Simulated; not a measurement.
A set of 12 reactions (redistribution), with CCSD(T)/CBS values in kJ/mol:

| reaction | ΔE |
| --- | --- |
| `[AlH2][O][SiH3]` + `[SiH3][O][GeH3]` → `[SiH3][O][AlH][O][SiH3]` + GeH₄ | -134.7 |
| `C=C=C[SiH2]C` + `F[CH2][SnH3]` → `C=C=C[SiH3]` + `[CH3][SnH2][CH2]F` | 13.0 |
| `OB(F)[SiH2]Br` + `FC[NH][AlH2]` → `[AlH2][NH][SiH2]Br` + `OB(F)CF` | -127.3 |
| `FB1BC1` + `B1O[SiH2]1` → `B1BC1` + `F[SiH]1BO1` | -31.2 |
| `O[SiH2]CCl` + `[Cl][GaH][GeH3]` → `ClC[SiH2][GeH3]` + `[OH][GaH][Cl]` | 50.7 |
| `O[SiH2]S[SiH](O)O` + `CN[Si](F)(F)F` → `O[SiH](O)N[Si](F)(F)F` + `CS[SiH2]O` | -33.1 |
| `N=[CH][GaH][OH]` + `S=C[SiH2][SeH]` → `[OH][GaH][CH]=S` + `N=C[SiH2][SeH]` | -9.4 |
| `[SiH3]S[SiH2]S[SiH3]` + `NC[SiH2][AlH2]` → `N[SiH2]S[SiH3]` + `[AlH2][SiH2]CS[SiH3]` | -60.6 |
| `BBC[SiH3]` + `OC[SiH2]F` → `F[SiH2]BC[SiH3]` + `BCO` | -4.0 |
| `N[BH][SnH3]` + `OBF` → `[OH][SnH3]` + `NBBF` | 165.1 |
| `[SH][GaH2]` + `C#[C][Ga]([Cl])[Cl]` → `C#[C][GaH][SH]` + `[Cl][GaH][Cl]` | -10.6 |
| `[CH3][Al]([F])[BH]O` + `CN(C)[Si]Cl` → `[CH3][Al]([Cl])[BH]O` + `CN(C)[Si]F` | -17.4 |

Program: an electronic-structure code. Geometries: PBE0-D4/def2-TZVP. ΔE: electronic, gas phase. CCSD(T)/CBS is the MP2 limit (def2-TZVPP, def2-QZVPP) plus CCSD(T) − MP2 in def2-TZVPP, frozen cores. This one scheme is used for every species. Functionals use def2-TZVPP. def2 core potentials past Kr. For Br, Ga, Ge, Se, Sn outer-core shells are correlated without core-valence functions, which leaves a few kJ/mol of doubt a bond. Scalar relativity is left out up to krypton. One conformer a species, not always the lowest. Close contacts that the SMILES don't draw, and that count in the energies: H···B 1.43 Å in `B1BC1`; S···Al 2.52 Å in `[AlH2][SiH2]CS[SiH3]`; O···B 1.68 Å in `BCO`.

Problem. Give the mean, mean absolute and largest difference (level minus CCSD(T)/CBS, kJ/mol) for: PBE-D4, r2SCAN-D4, PBE0-D4, ωB97X-V, B2PLYP, PBE, HF/def2-TZVPP, MP2/def2-TZVPP, CCSD/def2-TZVPP, CCSD(T)/def2-TZVPP, HF/def2-QZVPP, SCS-MP2/def2-QZVPP, HF/CBS(def2), CCSD/CBS(def2). (Estimate.)

Solution. Computed: 
```
             level  mean  mean absolute  largest
            PBE-D4   4.6            7.2     23.1
         r2SCAN-D4   1.8            3.6      9.3
           PBE0-D4   3.7            4.6     13.3
           ωB97X-V   1.7            3.4      8.3
            B2PLYP   1.5            1.7      4.9
               PBE   4.4            6.6     23.7
     HF/def2-TZVPP   2.6            9.6     31.6
    MP2/def2-TZVPP  -0.3            3.0      9.6
   CCSD/def2-TZVPP   1.0            2.3      4.9
CCSD(T)/def2-TZVPP   0.9            2.4      5.5
     HF/def2-QZVPP   2.1            9.8     32.7
SCS-MP2/def2-QZVPP  -0.7            1.6     -5.2
      HF/CBS(def2)   2.0            9.8     32.9
    CCSD/CBS(def2)   0.1            2.0      6.1
```

The largest T1 diagnostic in the set is 0.017, for `B1O[SiH2]1` (customary mark 0.02).

CCSD(T)/CBS is a level of theory with its own doubt, and the functionals carry their triple-zeta basis error, so these figures describe this set and don't rank the functionals.

Wall times of runs on species here (4 to 14 atoms): PBE-D4/def2-TZVPP single point (48 runs), 0.8 to 4.8 s each on 2 to 4 threads, plus one NVIDIA H100 GPU for 3 of the runs; r2SCAN-D4/def2-TZVPP single point (48 runs), 1.2 to 10 s each on 2 to 4 threads, plus one NVIDIA H100 GPU for 3 of the runs; wB97X-V/def2-TZVPP single point (48 runs), 1.9 to 16 s each on 2 to 4 threads, plus one NVIDIA H100 GPU for 3 of the runs; PBE0-D4/def2-TZVP relaxation (48 runs), 2.5 s to 3.3 min each on 2 to 4 threads, plus one NVIDIA H100 GPU for 3 of the runs; CCSD(T)/def2-TZVPP single point (48 runs), 2.8 s to 20 min each on 2 to 4 threads, plus one NVIDIA H100 GPU for 3 of the runs; CCSD(T)/def2-QZVPP single point (3 runs), 33 s to 1.9 min each on 2 to 4 threads. They ran on various AMD EPYC, Arm Neoverse and Intel Xeon processors (where recorded). Some hosts and some GPUs were shared, and the program was a development build.
